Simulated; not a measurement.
Reactions of C₃H₁₁NSi, SMILES `CC(C)N[SiH3]`.

Gas-phase electronic energies from the program, PBE0-D4/def2-TZVP geometries. CCSD(T)/CBS is the MP2 limit (def2-TZVPP, def2-QZVPP) plus CCSD(T) − MP2 in def2-TZVPP, frozen cores. This one scheme is used for every species, atoms too. For atomizations the MP2-based limit and the directly extrapolated one differ by several kJ/mol either way, and by 10 to 25 for some Ge, Se and Sn compounds, so smaller differences from it don't rank the levels. DFT in def2-TZVPP. B3LYP here is the variant with VWN-RPA as its local correlation; programs differ in this. Open shells (•) are unrestricted, without spin–orbit coupling. Spin–orbit coupling would lower the free atoms: a little for C, Si. def2 core potentials past Kr. For Br, Sn outer-core shells are correlated without core-valence functions, so the limit isn't a true one: a few kJ/mol of doubt a bond, and 10 to 20 or more in all where bonds break to atoms. Scalar relativity is left out up to krypton. One conformer a species, not always the lowest.

```json
{"reaction": "`CC(C)N[SiH3]` + `OB(O)Br` → `OB(Br)O[SiH3]` + `CC(C)N`", "CCSD/CBS(def2) (kcal/mol)": "-12.2", "B3LYP-D4 (kcal/mol)": "-11.5", "PBE-D4 (kcal/mol)": "-9.8", "r2SCAN-D4 (kcal/mol)": "-11.4"}
{"reaction": "`CC(C)N[SiH3]` + `O[SiH](F)F` → `CC(C)O[SiH](F)F` + `N[SiH3]`", "CCSD/CBS(def2) (kcal/mol)": "1.8", "B3LYP-D4 (kcal/mol)": "0.8", "PBE-D4 (kcal/mol)": "2.0", "r2SCAN-D4 (kcal/mol)": "1.1"}
{"reaction": "`CC(C)N[SiH3]` + `C[O][Zn][OH]` → `[OH][Zn][O][SiH3]` + `CNC(C)C`", "CCSD/CBS(def2) (kcal/mol)": "-24.4", "B3LYP-D4 (kcal/mol)": "-21.9", "PBE-D4 (kcal/mol)": "-20.3", "r2SCAN-D4 (kcal/mol)": "-22.4"}
{"reaction": "`CC(C)N[SiH3]` → `CC(C)N` + `[SiH2]`", "CCSD/CBS(def2) (kcal/mol)": "65.4", "B3LYP-D4 (kcal/mol)": "65.8", "PBE-D4 (kcal/mol)": "65.9", "r2SCAN-D4 (kcal/mol)": "70.9"}
{"reaction": "`CC(C)N[SiH3]` + `[OH][SnH3]` → `[SiH3][O][SnH3]` + `CC(C)N`", "CCSD/CBS(def2) (kcal/mol)": "-15.9", "B3LYP-D4 (kcal/mol)": "-14.8", "PBE-D4 (kcal/mol)": "-12.7", "r2SCAN-D4 (kcal/mol)": "-14.7"}
{"reaction": "`CC(C)N[SiH3]` + H₂O → `CC(O)N[SiH3]` + CH₄", "CCSD/CBS(def2) (kcal/mol)": "2.6", "B3LYP-D4 (kcal/mol)": "-0.1", "PBE-D4 (kcal/mol)": "0.3", "r2SCAN-D4 (kcal/mol)": "-0.3"}
{"reaction": "`CC(C)N[SiH3]` → `C[CH]C`• + `[NH][SiH3]`•", "CCSD/CBS(def2) (kcal/mol)": "93.0", "B3LYP-D4 (kcal/mol)": "88.2", "PBE-D4 (kcal/mol)": "91.3", "r2SCAN-D4 (kcal/mol)": "85.2"}
{"reaction": "`CC(C)N[SiH3]` + NH₃ → `CC(N)N[SiH3]` + CH₄", "CCSD/CBS(def2) (kcal/mol)": "2.8", "B3LYP-D4 (kcal/mol)": "1.2", "PBE-D4 (kcal/mol)": "1.2", "r2SCAN-D4 (kcal/mol)": "1.3"}
{"reaction": "`CC(C)N[SiH3]` + `OCO` → `COCO` + `CCN[SiH3]`", "CCSD/CBS(def2) (kcal/mol)": "12.7", "B3LYP-D4 (kcal/mol)": "10.7", "PBE-D4 (kcal/mol)": "11.6", "r2SCAN-D4 (kcal/mol)": "11.8"}
{"reaction": "`CC(C)N[SiH3]` → 3 C• + 11 H• + N• + Si•", "CCSD/CBS(def2) (kcal/mol)": "1381.5", "B3LYP-D4 (kcal/mol)": "1399.5", "PBE-D4 (kcal/mol)": "1410.9", "r2SCAN-D4 (kcal/mol)": "1394.2"}
```

Task: Give the CCSD(T)/CBS values in the same order. (Estimate.)

Result: Computed: -11.8, 2.1, -24.0, 66.4, -15.3, 2.8, 96.3, 2.8, 13.0, 1396.9 kcal/mol.

Largest T1 diagnostic: 0.017, for `C[O][Zn][OH]`.

Wall times of runs on species here (3 to 16 atoms): PBE-D4/def2-TZVPP single point (23 runs), 0.25 to 9.5 s each on 2 to 4 threads, plus one NVIDIA H100 GPU for one of the runs; B3LYP-D4/def2-TZVPP single point (23 runs), 0.25 to 15 s each on 2 to 4 threads, plus one NVIDIA H100 GPU for one of the runs; r2SCAN-D4/def2-TZVPP single point (23 runs), 0.45 to 14 s each on 2 to 4 threads, plus one NVIDIA H100 GPU for one of the runs; CCSD(T)/def2-TZVPP single point (21 runs), 0.3 s to 18 min each on 2 to 4 threads, plus one NVIDIA H100 GPU for 3 of the runs; MP2/def2-QZVPP single point (13 runs), 4.5 to 50 s each on 2 to 4 threads, plus one NVIDIA H100 GPU for 2 of the runs; PBE0-D4/def2-TZVP vibrational analysis (18 runs), 0.8 s to 5.1 min each on 2 to 4 threads, plus one NVIDIA H100 GPU for one of the runs. They ran on various AMD EPYC, Arm Neoverse and Intel Xeon processors (where recorded). Some hosts and some GPUs were shared, and the program was a development build.
